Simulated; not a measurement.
`NCC[SiH2]F` + `CO[SiH2]F` → `CO[SiH](F)CC[SiH2]F` + NH₃  (formal exchange of groups at a C–N bond)

Computed with an electronic-structure code on PBE0-D4/def2-TZVP structures; ΔE is electronic, products minus reactants. CCSD(T)/CBS is the MP2 limit (def2-TZVPP, def2-QZVPP) plus CCSD(T) − MP2 in def2-TZVPP, frozen cores. This one scheme is used for every species. DFT in def2-TZVPP. One conformer a species, not always the lowest.

`NCC[SiH2]F`:

Cartesian coordinates in Å:
```
N -0.011 0.150 -2.183
C -0.435 0.338 -0.804
C 0.546 -0.325 0.151
Si 0.204 -0.027 1.953
F -1.228 -0.641 2.343
H -0.008 -0.837 -2.417
H -0.657 0.600 -2.820
H -0.460 1.415 -0.610
H -1.449 -0.040 -0.598
H 0.568 -1.409 -0.020
H 1.560 0.038 -0.062
H 0.151 1.427 2.258
H 1.220 -0.690 2.809
```

`CO[SiH2]F`:

Z-matrix (Å, degrees):
```
C
O 1 1.412
H 1 1.094 2 110.6
H 1 1.091 2 108.3 3 119.2
H 1 1.096 2 111.7 3 -121.3
Si 2 1.623 1 125.2 3 82.5
F 6 1.598 2 111.1 1 -70.1
H 6 1.474 2 106.8 1 172.1
H 6 1.483 2 110.6 1 47.2
```

`CO[SiH](F)CC[SiH2]F`:

Cartesian coordinates in Å:
```
C 2.200 -0.960 1.405
O 1.163 -0.221 0.799
Si 1.219 0.514 -0.650
F 1.463 -0.578 -1.799
C -0.421 1.331 -0.918
C -1.626 0.387 -1.043
Si -2.106 -0.595 0.474
F -2.063 0.366 1.759
H 1.937 -1.120 2.452
H 2.323 -1.932 0.919
H 3.153 -0.421 1.363
H 2.375 1.442 -0.728
H -0.568 2.032 -0.089
H -0.332 1.947 -1.820
H -1.469 -0.336 -1.853
H -2.514 0.962 -1.330
H -3.509 -1.063 0.324
H -1.226 -1.757 0.735
```

NH₃:

Z-matrix (Å, degrees):
```
N
H 1 1.013
H 1 1.013 2 107.1
H 1 1.013 2 107.1 3 -114.5
```

(1) Is it downhill or uphill in electronic energy at CCSD(T)/CBS, and by how much? (Estimate.)

(2) What do these levels give: BLYP-D4, BLYP, r2SCAN, SCS-MP2/def2-TZVPP, HF/CBS(def2), CCSD/CBS(def2)? (An estimate is asked.)

Largest T1 diagnostic among the species: 0.011.

## Answers

(1) Computed: Downhill: ΔE = -75.6 kJ/mol.

(2) The program gave: BLYP-D4 -77.8, BLYP -60.3, r2SCAN -75.2, SCS-MP2/def2-TZVPP -69.6, HF/CBS(def2) -54.2, CCSD/CBS(def2) -73.3 kJ/mol.

The D4 term adds −14.8 kJ/mol with B3LYP and −8.8 kJ/mol with PBE0; it sums over pairs of atoms, weighted by their polarisabilities, and B3LYP, whose exchange is more repulsive, gets the larger term. From BLYP to BHLYP (50 % exact exchange), in def2-TZVPP and without D4, ΔE moves by −3.1 kJ/mol. Leaving LDA and LC-ωPBE aside and taking each functional with its dispersion term where it has one, the values, not all of them listed here, spread over 10.8 kJ/mol, from B97M-V to B2PLYP. LDA lies −5.1 kJ/mol from PBE without D4.

B3LYP here is the variant with VWN-RPA as its local correlation; programs differ in this.

Wall times of runs on species here (4 to 18 atoms): BLYP-D4/def2-TZVPP single point (4 runs), 0.46 to 15 s each on 2 to 4 threads, plus one NVIDIA H100 GPU for one of the runs; PBE0-D4/def2-TZVPP single point (4 runs), 0.46 to 17 s each on 2 to 4 threads, plus one NVIDIA H100 GPU for one of the runs; CCSD(T)/def2-QZVPP single point, 10 s on 2 threads; MP2/def2-QZVPP single point (3 runs), 22 to 31 s each on 2 to 4 threads, plus one NVIDIA H100 GPU for one of the runs; PBE0-D4/def2-TZVP relaxation (4 runs), 2.4 to 68 s each on 2 to 4 threads, plus one NVIDIA H100 GPU for one of the runs; PBE0-D4/def2-TZVP vibrational analysis (3 runs), 7.5 s to 2.9 min each on 2 to 4 threads. They ran on AMD EPYC 7R13 or Arm Neoverse V2 (where recorded). Some hosts and some GPUs were shared, so the times are rough. The program was a development build.
